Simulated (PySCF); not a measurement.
In(H)(Me)2(SH2) (C₂H₉InS), SMILES S.[InH]([CH3])[CH3] (of its parts, which are bonded in the computed structure), neutral, multiplicity 1.

The structure is a stationary point at PBE0-D3(BJ)/def2-SVP. The structure was generated by enumeration; whether it is a known compound was not checked. The def2 effective core potentials stand for the cores of In; spin–orbit coupling is left out.

Two levels are set side by side: PBE/def2-TZVP (PySCF) and r2SCAN/def2-TZVP (PySCF). Same geometry, gas phase. Differences are taken from unrounded values.

```json
[
 {"quantity": "orbital gap (eV)", "PBE": "4.36"},
 {"quantity": "highest occupied level (eV)", "PBE": "-5.70"},
 {"quantity": "lowest empty level (eV)", "PBE": "-1.34"},
 {"quantity": "dipole moment (D)", "PBE": "2.56"},
 {"quantity": "mean polarisability (bohr³)", "PBE": "91.0"}
]
```

Question: These are the PBE values. What does r2SCAN give? (Estimate from the structure and the level; the computed values follow.)

Answer: 
```csv
quantity,r2SCAN,PBE minus r2SCAN
orbital gap (eV),4.86,-0.50
highest occupied level (eV),-5.91,0.21
lowest empty level (eV),-1.05,-0.29
dipole moment (D),2.58,-0.02
mean polarisability (bohr³),88.7,2.4
```

Rough cost on one machine, each run with all the roots and properties that it gave: r2SCAN against PBE about 3 times.
